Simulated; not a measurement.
Species: Rf LXXXIX. Configuration: [Ne] 3s2 3p4. All-electron calculation, scalar-relativistic Kohn-Sham, PBE, spin-unpolarised, spherical densities, point nucleus. Program: a radial shooting solver on a logarithmic mesh with Libxc functionals.

Unscreened Slater integrals over Kohn-Sham orbitals (cm^-1). Empty in this configuration: 3d.

integral     value
F0(3p,3p)  1643200
F2(3p,3p)   812620
F0(3p,3s)  1672500
G1(3p,3s)  1084200
F0(3p,2p)  2180900
F2(3p,2p)   567770
G0(3p,2p)   233330
G2(3p,2p)   257870
F0(3p,2s)  2157900
G1(3p,2s)   192550
F0(3p,3d)  1710700
F2(3p,3d)   818520
G1(3p,3d)   865250
G3(3p,3d)   583100
F0(3s,3s)  1707900
F0(3s,2p)  2218700
G1(3s,2p)   244260
F0(3s,2s)  2211900
G0(3s,2s)   199580
F0(3s,3d)  1751400
G2(3s,3d)   742010
F0(2p,2p)  4425200
F2(2p,2p)  2067300
F0(2p,2s)  4317300
G1(2p,2s)  2551600
F0(2p,3d)  2313100
F2(2p,3d)   710600
G1(2p,3d)   679410
G3(2p,3d)   390890
F0(2s,2s)  4280700
F0(2s,3d)  2311000
G2(2s,3d)   527350
F0(3d,3d)  1835300
F2(3d,3d)   952810
F4(3d,3d)   617490

Derived for the open shells (J is the average intra-shell exchange parameter used in DFT+U). 3p: J = F2/5 = 162500 cm^-1.

The calculation behind this took 0.1 s of wall time on one thread of Arm Neoverse N1. The host was shared with other jobs.
